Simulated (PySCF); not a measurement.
C2H10BNO, neutral, multiplicity 1. Atoms are numbered in the order given.

```xyz
15

B     -0.1498     0.0411     0.0857
C     -0.0741     1.6456    -0.0679
H      0.9176     2.0767     0.1584
H     -0.7864     2.1114     0.6329
H     -0.3675     1.9858    -1.0775
C      0.3151    -0.5518     1.5167
H      1.3218    -0.2203     1.8263
H      0.3127    -1.6586     1.5567
H     -0.3754    -0.2082     2.3056
O     -1.3723    -0.5009    -0.4460
H     -1.6738    -1.2437     0.0810
N      1.0255    -0.5250    -1.0291
H      1.0892    -1.5430    -1.0038
H      1.9535    -0.1337    -0.8684
H      0.7113    -0.2532    -1.9613
```
Charge 0, spin multiplicity 1.

The structure is a stationary point at PBE0-D3(BJ)/def2-SVP. The structure was generated by enumeration; whether it is a known compound was not checked. One conformer was computed; it need not be the lowest.

Calculation: PBE/pcSseg-1 (PySCF).

GIAO shieldings, no solvent; atoms listed in one row are averaged. δ = σ(ref) − σ: ¹¹B against BF3 (σ = 83.9 ppm); ¹³C against TMS (σ = 182.0 ppm); ¹H against TMS (σ = 31.49 ppm); ¹⁷O against H2O (σ = 334.3 ppm); ¹⁵N against NH3 (σ = 267.0 ppm), references at their B3LYP-D3(BJ)/def2-TZVP geometries, non-relativistic.

Computed chemical shifts:
| nucleus | atoms | count | δ (ppm) |
|---|---|---|---|
| ¹¹B | B1 | 1 | -11.7 |
| ¹³C | C6 | 1 | 10.5 |
| ¹³C | C2 | 1 | 9.2 |
| ¹H | H13, H14, H15 | 3 | 2.12 |
| ¹H | H11 | 1 | 0.29 |
| ¹H | H3, H4, H5, H7, H8, H9 | 6 | 0.01 |
| ¹⁷O | O10 | 1 | 69.6 |
| ¹⁵N | N12 | 1 | 76.4 |
